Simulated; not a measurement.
Input (r2SCAN/def2-TZVPD):

Input:
```yaml
crystal:
  periodic: [false, false, false]
  atoms:
    - {symbol: Zn, position_ang: [-0.35662410, -0.64163584, -0.28468032]}
    - {symbol: S, position_ang: [0.57711211, 1.17392582, 0.45907469]}
    - {symbol: H, position_ang: [1.46492907, 0.46626226, 1.19521433]}
basis:
  gaussian:
    orbitals: def2-TZVPD
hamiltonian:
  xc: {name: r2SCAN}
magnetization: {spin_polarized: true, initial_magnetization: 1}
```

Output:

```
WARN dft: RAYON_NUM_THREADS=1 ignored (pool sized by the plan → 1); use --threads N
Functional definition: r2SCAN
integrals: 0.04 GiB planned
808 factors; their error is unknown
mean field: 0.38 GiB planned
mean field evaluation 1: about -59267.7744 eV, gradient 3.0e1 eV
mean field evaluation 2: about -59252.7736 eV, gradient 7.3e1 eV
mean field evaluation 4: about -59270.5627 eV, gradient 4.2e0 eV
mean field evaluation 8: about -59270.6356 eV, gradient 1.1e-1 eV
mean field evaluation 16: about -59270.6356 eV, gradient 7.0e-5 eV
mean field -59270.63563031 eV, -2178.1556843341 hartree, gradient 7.0e-5 eV, S^2 0.755224; 0 other end points of the search recorded, 0 dependent functions left out
reference -59270.63565127 eV, -2178.1556851044 hartree; 24, 23 occupied and 82, 83 virtual orbitals, 808 factors
Total energy: -59270.63565127 eV, -2178.1556851044 hartree
```
